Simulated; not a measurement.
Two isomers of CH4FGaO2: A = `[OH][Ga]([OH])[CH2]F`, B = `C[O][Ga]([OH])[F]`.

Program: an electronic-structure code. Geometries: PBE0-D4/def2-TZVP. ΔE: electronic, gas phase. CCSD(T)/CBS is the MP2 limit (def2-TZVPP, def2-QZVPP) plus CCSD(T) − MP2 in def2-TZVPP, frozen cores. DFT in def2-TZVPP. B3LYP here is the variant with VWN-RPA as its local correlation; programs differ in this. For Ga outer-core shells are correlated without core-valence functions, which leaves a few kJ/mol of doubt a bond. Scalar relativity is left out up to krypton. Each species was taken in one conformer, which may not be the lowest.

A:

```xyz
9

O     1.374   -0.966    1.180
Ga    0.430   -0.303   -0.181
O     1.046   -0.742   -1.790
C    -1.179    0.830    0.020
F    -1.439    1.034    1.371
H     1.034   -0.722    2.043
H     1.831   -1.295   -1.755
H    -1.041    1.805   -0.456
H    -2.056    0.359   -0.433
```

B:

Z-matrix (Å, degrees):
```
C
O 1 1.413
H 1 1.094 2 109.4
H 1 1.095 2 113.1 3 -120.8
H 1 1.094 2 109.3 3 118.4
Ga 2 1.762 1 122.9 3 119.4
F 6 1.743 2 118.5 1 0.3
O 6 1.763 2 123.5 1 -179.7
H 8 0.960 6 112.8 2 -0.0
```

Problem. Which isomer does CCSD(T)/CBS put lower? Give the gap. (An estimate is asked.)

Solution. The calculation gave: B, by 89.6 kJ/mol.

Problem. Give E(B) − E(A) in kJ/mol with B2PLYP, PBE-D4, HF/def2-TZVPP, CCSD(T)/def2-TZVPP, B3LYP, MP2/def2-TZVPP, CCSD/def2-TZVPP. (An estimate is asked.)

Solution. The program gave: B2PLYP -96.3, PBE-D4 -81.2, HF/def2-TZVPP -110.8, CCSD(T)/def2-TZVPP -97.4, B3LYP -89.8, MP2/def2-TZVPP -101.8, CCSD/def2-TZVPP -98.4. None reverses the order clearly.

Largest T1 diagnostic: 0.014.

In def2-TZVPP, CCSD(T) changes the Hartree–Fock value by +13.4 kJ/mol (the triples alone add +1.0 kJ/mol) and MP2 changes it by +9.0 kJ/mol. From PBE to PBE0 (25 % exact exchange), in def2-TZVPP and without D4, E(B) − E(A) moves by −5.2 kJ/mol.

Wall times of runs on species here (9 atoms): PBE-D4/def2-TZVPP single point (2 runs), 1.5 to 1.9 s each; PBE0-D4/def2-TZVPP single point (2 runs), 1.9 to 2.4 s each; MP2/def2-QZVPP single point (2 runs), 14 to 18 s each; PBE0-D4/def2-TZVP relaxation (2 runs), 20 s each; PBE0-D4/def2-TZVP vibrational analysis, 90 s; CCSD(T)/def2-TZVPP single point (2 runs), 96 s to 2.6 min each. They ran on 4 threads of Arm Neoverse V2 or Intel Xeon Platinum 8488C. The hosts were shared, so the times are rough. The program was a development build.
